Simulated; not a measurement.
Born–Oppenheimer molecular dynamics of CHBNO (5 atoms, charge 0, multiplicity 2). It starts from a relaxed structure.

Method: UKS PBE-D4/STO-3G.

* ensemble: NVE (velocity Verlet)
* time step: 1 fs
* steps asked: 150
* starting velocities drawn for: 500 K
* seed: 467515

Frames 5 fs apart, positions in Å.

Velocities at 0.0 fs (Å/ps):

```
N -10.91 4.87 2.18
B 3.21 2.49 1.20
C 6.50 -0.18 -2.07
O 2.87 -6.15 -1.71
H -5.90 5.42 8.64
```

```xyz
5
Properties=species:S:1:pos:R:3 time_fs=0.0 energy_less_start_eV=0.000 T=500
N -1.028 0.793 0.537
B -0.097 0.097 -0.015
C 0.969 -0.889 -0.103
O 1.862 -1.543 -0.666
H -1.707 1.542 0.247
5
Properties=species:S:1:pos:R:3 time_fs=5.0 energy_less_start_eV=0.084 T=288
N -1.073 0.810 0.545
B -0.088 0.115 -0.004
C 0.999 -0.888 -0.113
O 1.876 -1.574 -0.674
H -1.747 1.584 0.275
5
Properties=species:S:1:pos:R:3 time_fs=10.0 energy_less_start_eV=0.128 T=172
N -1.090 0.807 0.541
B -0.100 0.147 0.018
C 1.016 -0.879 -0.121
O 1.886 -1.599 -0.680
H -1.743 1.580 0.277
5
Properties=species:S:1:pos:R:3 time_fs=15.0 energy_less_start_eV=0.149 T=121
N -1.088 0.792 0.533
B -0.096 0.162 0.037
C 1.018 -0.862 -0.129
O 1.880 -1.608 -0.679
H -1.747 1.572 0.261
5
Properties=species:S:1:pos:R:3 time_fs=20.0 energy_less_start_eV=0.055 T=360
N -1.086 0.779 0.527
B -0.053 0.145 0.041
C 1.009 -0.844 -0.139
O 1.856 -1.598 -0.668
H -1.748 1.539 0.252
5
Properties=species:S:1:pos:R:3 time_fs=25.0 energy_less_start_eV=0.065 T=335
N -1.064 0.755 0.518
B -0.020 0.132 0.046
C 0.995 -0.827 -0.149
O 1.826 -1.578 -0.653
H -1.748 1.513 0.214
5
Properties=species:S:1:pos:R:3 time_fs=30.0 energy_less_start_eV=0.134 T=157
N -1.034 0.726 0.507
B -0.020 0.143 0.056
C 0.978 -0.812 -0.154
O 1.808 -1.568 -0.644
H -1.696 1.454 0.165
5
Properties=species:S:1:pos:R:3 time_fs=35.0 energy_less_start_eV=0.148 T=122
N -1.035 0.717 0.513
B -0.005 0.151 0.051
C 0.968 -0.806 -0.155
O 1.807 -1.570 -0.643
H -1.692 1.447 0.123
5
Properties=species:S:1:pos:R:3 time_fs=40.0 energy_less_start_eV=0.083 T=287
N -1.068 0.730 0.530
B 0.009 0.166 0.037
C 0.985 -0.823 -0.158
O 1.814 -1.579 -0.645
H -1.707 1.464 0.110
5
Properties=species:S:1:pos:R:3 time_fs=45.0 energy_less_start_eV=0.062 T=340
N -1.093 0.740 0.544
B -0.011 0.202 0.030
C 1.002 -0.841 -0.155
O 1.837 -1.601 -0.655
H -1.704 1.491 0.114
5
Properties=species:S:1:pos:R:3 time_fs=50.0 energy_less_start_eV=0.151 T=114
N -1.106 0.746 0.551
B -0.035 0.228 0.023
C 1.004 -0.845 -0.143
O 1.863 -1.623 -0.667
H -1.697 1.530 0.143
5
Properties=species:S:1:pos:R:3 time_fs=55.0 energy_less_start_eV=0.145 T=129
N -1.114 0.754 0.554
B -0.038 0.221 0.010
C 1.010 -0.854 -0.140
O 1.866 -1.621 -0.667
H -1.697 1.563 0.211
```

Of the whole run (150 fs, mean temperature of the second half 247 K): The conserved energy stayed within 0.34 meV per atom of its start (net change 0.21 meV per atom), so the integration is sound. The temperature averaged 0.49 of the 500 K drawn at the start: a run that starts near a minimum puts about half its kinetic energy into the potential. A run of 0.15 ps of so small a system gives no equilibrium averages. Limits of this set-up: minimal basis.

Time of the run: 2.5 min on 1 thread of Arm Neoverse V1, with other jobs on the host, peak memory 0.086 GiB.
